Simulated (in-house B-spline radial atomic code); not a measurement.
Configurations of Po⁸⁺, with energies counted from [Xe] 4f14 5d8. Computed with a B-spline radial code for spherical atoms: Dirac-Hartree-Fock, average of configuration, Fermi nucleus of rms radius 5.5628 fm. Energies include first-order Breit, QED and recoil terms.

Occupations are held fixed; configurations that lie above the ionisation limit could autoionise.

```
                 configuration  E - E(ref) (eV)  highest orbital  its <r> (bohr)
             [Xe] 4f14 5d7 6p1           53.341            6p3/2           1.964
             [Xe] 4f14 5d7 6g1           116.44            6g7/2           4.653
[Kr] 4d10 4f14 5s2 5p5 5d8 6s1           120.34            6s1/2           1.677
             [Xe] 4f14 5d7 7g1           124.75            7g7/2           6.756
             [Xe] 4f14 5d7 9g1           133.91            9g7/2           11.98
             [Xe] 4f13 5d8 6s1           190.62            6s1/2           1.667
             [Xe] 4f13 5d8 8s1           264.16            8s1/2           4.508
```

Task: Order these further configurations by energy, lowest first.
A. [Xe] 4f14 5d7 7s1
B. [Kr] 4d10 4f14 5s2 5p5 5d8 8g1
C. [Xe] 4f13 5d8 9g1
D. [Kr] 4d10 4f14 5s2 5p5 5d8 9f1
E. [Xe] 4f14 5d7 6f1

Result: A (84.5 eV), E (99.649 eV), D (216.18 eV), B (216.59 eV), C (291.33 eV).

Task: How far above the reference does [Kr] 4d10 4f14 5s2 5p5 5d8 6g1 lie?

Result: 202.82 eV; its least bound orbital is 6g7/2 with <r> = 4.639 bohr.

Task: How far above the reference does [Xe] 4f14 5d7 8p1 lie?

Result: 111.24 eV; its least bound orbital is 8p3/2 with <r> = 5.027 bohr.

Time and hardware: 15 timed runs behind this took 2 to 2.8 s of wall time each (median 2.3 s), on one thread (processor not recorded).
